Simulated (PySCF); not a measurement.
Level of theory: TPSSh-D3(BJ)/def2-TZVP // BP86-D3(BJ)/def2-SVP run with PySCF. All species are isolated molecules in the gas phase. 

Reference species: [Ti(F)3(CH3)] (neutral, multiplicity 1).

| Property | Value |
|---|---|
| coordination number | 4 |
| HOMO | -8.04 eV |

Changed species: [Ti(CH3)4] (4 of 4 F replaced by CH3; the reference has 1 of 4 F replaced by CH3).

**Question.** Predict the effect on the coordination number and HOMO.

**Answer.** the coordination number stays essentially unchanged; the HOMO rises by 1.26 eV, to -6.78 eV.
